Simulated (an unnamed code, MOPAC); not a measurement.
C20H20Cu4I4N4 with the pieces (SMILES) c1ccncc1, neutral singlet in the gas phase. By single points with B3LYP-D3(BJ)/def2-SVP it is the lowest of the spin states computed. This state lies 3.11 eV below the relaxed state of multiplicity 3. In the def2 sets core potentials replace the inner electrons of I.

Cartesian coordinates (Å):
```xyz
52

Cu     0.7705     1.0541     0.6944
Cu     0.8847    -0.9931    -0.7713
Cu    -0.8700     0.7658    -1.1988
Cu    -1.0381    -0.7060     0.8345
I     -1.6100    -1.7733    -1.6875
I     -1.7655     1.8160     1.3512
I      1.4916    -1.4816     1.7655
I      1.6555     1.5581    -1.8078
C      3.6986     3.2782     3.8186
C      4.1079     3.0637     2.4943
C      3.2088     2.4780     1.5951
N      1.9605     2.1131     1.9541
C      1.5643     2.3195     3.2281
C      2.3999     2.8989     4.1895
H      4.3816     3.7344     4.5513
H      5.1152     3.3447     2.1539
H      3.4779     2.2893     0.5420
H      0.5333     2.0081     3.4645
H      2.0312     3.0470     5.2149
C      3.8636    -3.4336    -3.6813
C      2.7699    -2.7169    -4.1905
C      1.9217    -2.0536    -3.2970
N      2.1157    -2.0794    -1.9607
C      3.1657    -2.7684    -1.4689
C      4.0629    -3.4588    -2.2932
H      4.5508    -3.9648    -4.3575
H      2.5707    -2.6669    -5.2708
H      1.0483    -1.4779    -3.6437
H      3.2739    -2.7542    -0.3706
H      4.9051    -4.0064    -1.8454
C     -3.8631     3.7575    -3.5076
C     -4.2016     2.4061    -3.3434
C     -3.2844     1.5501    -2.7223
N     -2.0837     1.9761    -2.2772
C     -1.7556     3.2767    -2.4344
C     -2.6144     4.1982    -3.0439
H     -4.5624     4.4573    -3.9900
H     -5.1678     2.0114    -3.6904
H     -3.4990     0.4788    -2.5689
H     -0.7614     3.5688    -2.0574
H     -2.3019     5.2474    -3.1490
C     -3.5081    -3.7003     3.7057
C     -2.6627    -4.1842     2.6949
C     -1.9983    -3.2671     1.8729
N     -2.1433    -1.9316     2.0141
C     -2.9572    -1.4644     2.9836
C     -3.6569    -2.3130     3.8507
H     -4.0432    -4.3950     4.3712
H     -2.5129    -5.2628     2.5400
H     -1.3224    -3.5941     1.0656
H     -3.0377    -0.3658     3.0517
H     -4.3078    -1.8840     4.6274
```
Charge 0, multiplicity 1.

All levels are single points at this geometry (PBE-D3(BJ)/def2-SVP); Pople sets use spherical d functions. Orbital energies aren't observables, and empty levels follow the basis.

PM6 in MOPAC gives HOMO (eV) = -7.91.

Q: Estimate the HOMO (eV) from each of these levels: B3LYP-D3(BJ)/def2-SVP in the unnamed code; PBE-D3(BJ)/def2-SVP in the unnamed code; PBE0-D3(BJ)/def2-SVP in the unnamed code; r2SCAN-D4/def2-SVP in the unnamed code; PM7 in MOPAC.

A: 
```csv
level,HOMO (eV)
B3LYP-D3(BJ)/def2-SVP in the unnamed code,-4.93
PBE-D3(BJ)/def2-SVP in the unnamed code,-3.78
PBE0-D3(BJ)/def2-SVP in the unnamed code,-5.23
r2SCAN-D4/def2-SVP in the unnamed code,-3.95
PM7 in MOPAC,-8.26
```
